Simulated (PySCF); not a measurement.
## SMILES Cc1ccc(C)nn1, C6H8N2

Geometry (Å), atoms numbered from 1 in this order:
```xyz
16

C     2.828   -0.274    0.109
C     1.338   -0.179    0.095
C     0.668    0.756   -0.708
C    -0.706    0.770   -0.655
C    -1.331   -0.151    0.199
C    -2.817   -0.216    0.329
N    -0.625   -1.000    0.924
N     0.674   -1.014    0.874
H     3.200   -0.501   -0.890
H     3.263    0.673    0.425
H     3.134   -1.059    0.795
H     1.222    1.433   -1.342
H    -1.294    1.459   -1.244
H    -3.084   -0.993    1.039
H    -3.207    0.740    0.676
H    -3.271   -0.435   -0.636
```

Method: GIAO KT3/pcSseg-1 magnetisability, rotational g tensor and spin-rotation constants, non-relativistic, gas phase in PySCF 2.14.0. Geometry: GFN2-xTB.

**Question.** Give the nuclear spin-rotation constants along the inertial axes (H = +C I·J) beside the isotropic shieldings.

**Answer.** Rotational constants 5.6818, 1.5521, 1.2378 GHz. A star marks the isotopologue with that one atom substituted, in its own axes.
| atom | isotope | Caa (kHz) | Cbb (kHz) | Ccc (kHz) | mean (kHz) | σ (ppm) |
| --- | --- | --- | --- | --- | --- | --- |
| N7 | 14N | 2.056 | 0.340 | 0.056 | 0.817 | -147.9 |
| N8 | 14N | 2.056 | 0.340 | 0.056 | 0.817 | -147.9 |
| H9 | 1H | -0.406 | -0.136 | -0.015 | -0.186 | 29.1 |
| H10 | 1H | -0.406 | -0.137 | -0.015 | -0.186 | 29.1 |
| H11 | 1H | -0.402 | 0.028 | -0.139 | -0.171 | 28.8 |
| H12 | 1H | -0.338 | 0.094 | -0.125 | -0.123 | 24.8 |
| H13 | 1H | -0.337 | 0.094 | -0.125 | -0.123 | 24.8 |
| H14 | 1H | -0.402 | 0.028 | -0.139 | -0.171 | 28.8 |
| H15 | 1H | -0.406 | -0.137 | -0.015 | -0.186 | 29.1 |
| H16 | 1H | -0.406 | -0.137 | -0.015 | -0.186 | 29.1 |
| C1 | 13C* | 0.760 | 0.238 | 0.217 | 0.405 | 160.2 |
| C2 | 13C* | 2.959 | 0.571 | 0.170 | 1.234 | 37.7 |
| C3 | 13C* | 1.858 | 0.693 | 0.144 | 0.898 | 66.8 |

For the geometry as given, no vibrational averaging.

**Question.** How do the rotational constants and the g tensor change when H9, H10, H11, H12, H13, H14, H15, H16 are replaced by deuterium?

**Answer.** Constants 4.8277, 1.2839, 1.0403 GHz; g -0.0904, -0.0199, 0.0105, against -0.1058, -0.0240, 0.0126 before.

Run time: the PySCF run behind this (16 atoms in its input) took 56 s of wall time on one thread of Arm Neoverse N1, with a peak memory of 0.66 GiB. The host was shared, so the time is rough.
